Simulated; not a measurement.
Gas-phase electronic energies from the program, PBE0-D4/def2-TZVP geometries. CCSD(T)/CBS is the MP2 limit (def2-TZVPP, def2-QZVPP) plus CCSD(T) − MP2 in def2-TZVPP, frozen cores. This one scheme is used for every species. DFT in def2-TZVPP. HSE06 is defined as in plane-wave codes. For Se outer-core shells are correlated without core-valence functions, which leaves a few kJ/mol of doubt a bond. Scalar relativity is left out up to krypton. Each species was taken in one conformer, which may not be the lowest.

Reaction (formal hydrolysis of the Si–Cl bond): `C[SiH](Cl)[SeH]` + H₂O → `C[SiH](O)[SeH]` + HCl

```
             level  ΔE (kJ/mol)
          HSE06-D4          5.0
           ωB97X-V         -1.7
              BLYP         -5.8
             HSE06          3.1
             BHLYP         -7.0
    MP2/def2-TZVPP          0.5
SCS-MP2/def2-QZVPP          0.2
     MP2/CBS(def2)          6.8
```

Task: What does CCSD(T)/CBS give? (An estimate is asked.)

Result: Computed: +2.1 kJ/mol. The listed levels differ from it by 2.9, -3.8, -7.9, 1.0, -9.1, -1.6, -1.9, 4.7 kJ/mol.

Largest T1 diagnostic among the species: 0.010.

At CCSD(T), def2-SVP lies −5.2 kJ/mol from the extrapolated value and def2-TZVPP −6.3 kJ/mol. In def2-TZVPP, CCSD(T) changes the Hartree–Fock value by +4.7 kJ/mol (the triples alone add +1.4 kJ/mol) and MP2 changes it by +9.4 kJ/mol. Leaving LDA and LC-ωPBE aside and taking each functional with its dispersion term where it has one, the values, not all of them listed here, spread over 13.5 kJ/mol, from CAM-B3LYP-D4 to revPBE-D4. LDA lies −5.8 kJ/mol from PBE without D4.

CCSD(T)/CBS has its own doubt, a few kJ/mol and more with outer-core shells, so smaller differences from it don't rank the levels.

Wall-clock times of runs on species here (2 to 10 atoms): revPBE-D4/def2-TZVPP single point (4 runs), 0.2 to 1.3 s each on 2 to 4 threads; CCSD(T)/def2-QZVPP single point (2 runs), 0.95 to 1.4 s each on 2 threads; wB97X-V/def2-TZVPP single point (4 runs), 0.5 to 4.3 s each on 2 to 4 threads; PBE0-D4/def2-TZVP vibrational analysis (4 runs), 0.8 to 85 s each on 2 to 4 threads. They ran on Intel Xeon 6975P-C or Intel Xeon Platinum 8581C (where recorded). Some hosts were shared with other jobs. The program was a development build.
